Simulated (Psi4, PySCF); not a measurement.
Input for Psi4:
```
memory 2 GB

molecule {
1 1
  F    -0.00000000   -0.00000000   -1.32970099
  Ge    0.00000000    0.00000000    0.37397840
}

set basis def2-svpd
set scf_type pk
set puream true
set d_convergence 1e-8

energy('scf')
print_variables()
```

Q: Convert this to an input for PySCF.

A: One answer among several that fit: 
```python
from pyscf import gto, scf

mol = gto.M(
    atom='''
F    -0.000000   -0.000000   -1.329701
Ge    0.000000    0.000000    0.373978
''',
    basis='def2-svpd',
    charge=1,
    spin=0,
    verbose=4,
)

mf = scf.RHF(mol)
mf.kernel()
```

Both were run: Psi4 gave -2174.206816 Eh and PySCF -2174.206816 Eh, 0.000 mEh apart.
